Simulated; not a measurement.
The numbers below are computed, except where a source is named.
Fr+, configuration [Rn]. Level of theory: non-relativistic Kohn-Sham, PBE, spin-polarised, spherical densities, point nucleus; relativity is left out, which matters for an element this heavy (a radial shooting solver on a logarithmic mesh with Libxc functionals).

Unscreened Slater integrals over Kohn-Sham orbitals (hartree). They are taken over the spin-up orbitals.

integral,value
"F0(6p,6p)",0.39317
"F2(6p,6p)",0.21455
"F0(6p,6s)",0.41975
"G1(6p,6s)",0.28412
"F0(6p,5d)",0.48608
"F2(6p,5d)",0.14752
"G1(6p,5d)",0.041214
"G3(6p,5d)",0.039513
"F0(6p,5p)",0.49383
"F2(6p,5p)",0.12737
"G0(6p,5p)",0.021106
"G2(6p,5p)",0.029019
"F0(6s,6s)",0.45428
"F0(6s,5d)",0.54912
"G2(6s,5d)",0.065629
"F0(6s,5p)",0.56008
"G1(6s,5p)",0.038139
"F0(5d,5d)",0.88110
"F2(5d,5d)",0.46753
"F4(5d,5d)",0.31698
"F0(5d,5p)",0.93999
"F2(5d,5p)",0.49602
"G1(5d,5p)",0.62630
"G3(5d,5p)",0.39432
"F0(5p,5p)",1.0145
"F2(5p,5p)",0.54976

Timing: the run behind this took 0.26 s of wall time on one thread (processor not recorded).
